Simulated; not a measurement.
Bh3+, 104 electrons, occupied as [Rn] 5f14 6d4.

Method: scalar-relativistic Kohn-Sham, r2SCAN, spin-unpolarised, spherical densities, finite nucleus; meta-GGA in the generalised Kohn-Sham scheme; Fermi nuclear charge, rms radius 5.97 fm (estimated from 0.836 A^(1/3) + 0.57 fm); computed with a radial shooting solver on a logarithmic mesh with Libxc functionals.

Energy parts (eV):
| part | energy |
|---|---|
| total | -1128810.35 |
| kinetic | 1439835.80 |
| electron-nucleus | -2956925.67 |
| Hartree | 405262.32 |
| exchange-correlation | -16982.80 |

Orbitals (lengths in bohr, moments of r in powers of bohr):
| orbital | occ. | eigenvalue (eV) | <1/r> | <r^2> | <r^4> |
|---|---|---|---|---|---|
| 1s | 2 | -170066.2 | 166.9 | 0.0001649 | 8.311e-08 |
| 2s | 2 | -33923.09 | 39.44 | 0.002411 | 0.00001044 |
| 2p | 6 | -26294.17 | 29.47 | 0.002397 | 0.00001161 |
| 3s | 2 | -9008.106 | 14.23 | 0.01558 | 0.0003685 |
| 3p | 6 | -6952.556 | 11.51 | 0.01807 | 0.0005120 |
| 3d | 10 | -5575.817 | 10.43 | 0.01534 | 0.0004085 |
| 4s | 2 | -2530.021 | 6.227 | 0.06988 | 0.006953 |
| 4p | 6 | -1862.039 | 5.200 | 0.08609 | 0.01072 |
| 4d | 10 | -1335.036 | 4.666 | 0.09296 | 0.01310 |
| 4f | 14 | -827.8161 | 4.312 | 0.08551 | 0.01242 |
| 5s | 2 | -643.1327 | 2.908 | 0.2775 | 0.1069 |
| 5p | 6 | -425.8400 | 2.425 | 0.3650 | 0.1881 |
| 5d | 10 | -238.3415 | 2.061 | 0.4778 | 0.3382 |
| 6s | 2 | -127.9595 | 1.280 | 1.242 | 2.188 |
| 6p | 6 | -73.4094 | 0.9862 | 1.950 | 5.557 |
| 5f | 14 | -65.7259 | 1.579 | 0.8078 | 1.173 |
| 6d | 4 | -30.7352 | 0.6726 | 4.061 | 26.23 |

The highest occupied level is 6d at -30.735 eV. The density falls to 0.001 e/bohr^3 at r = 3.63 bohr.

Cost: the calculation behind this took 0.21 s of wall time on one thread (processor not recorded).
